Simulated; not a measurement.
Hg(OMe)2 (C₂H₆HgO₂). Total charge 0; triplet. Geometry PBE-D4/def2-SVP, that of the neutral singlet; atoms count from 1.

```csv
atom,x (Å),y (Å),z (Å)
Hg1,-0.5731,-0.0557,0.4395
O2,-1.2528,-1.7182,-0.4395
C3,-1.0878,-1.8622,-1.8338
H4,-0.0210,-1.9042,-2.1647
H5,-1.5962,-1.0721,-2.4393
H6,-1.5522,-2.8348,-2.1145
O7,-0.1063,1.5833,1.4855
C8,1.2564,1.8788,1.7044
H9,1.8333,2.0877,0.7701
H10,1.8101,1.0909,2.2721
H11,1.2895,2.8064,2.3202
```

In the def2 sets Hg takes a core potential; there is no spin–orbit coupling. At PBE0-D4/def2-TZVP a singlet of charge 0 lies 3.86 eV below the triplet at the same geometry.

Q: Estimate the Mulliken populations from the PBE0/def2-TZVP orbitals of the program.

A: 
| atom | charge (e) | spin (α − β) | d electrons |
| --- | --- | --- | --- |
| Hg1 | 0.26 | 0.74 | 9.84 |
| O2 | -0.33 | 0.55 | – |
| C3 | -0.20 | -0.01 | – |
| H4 | 0.13 | 0.04 | – |
| H5 | 0.14 | 0.05 | – |
| H6 | 0.13 | 0.00 | – |
| O7 | -0.33 | 0.54 | – |
| C8 | -0.20 | -0.01 | – |
| H9 | 0.13 | 0.04 | – |
| H10 | 0.14 | 0.05 | – |
| H11 | 0.13 | 0.00 | – |
Mulliken values and Mayer orders depend strongly on the basis.

Q: Where does the spin sit?

A: Summed by element: Hg 0.74, O 1.09, C -0.01, H 0.18, of 2 unpaired in all. Largest on single atoms: Hg1 0.74, O2 0.55, O7 0.54.

Q: And the Mayer bond orders between bonded heavy atoms (over 0.3)?

A: Hg1–O2 0.38 (2.00 Å); Hg1–O7 0.38 (2.00 Å); O2–C3 1.03 (1.41 Å); O7–C8 1.03 (1.41 Å). Values over 0.3 also appear between atoms too far apart for a bond (O2–O7 0.32 at 3.99 Å); they arise where an orbital or an unpaired electron spreads over both atoms.
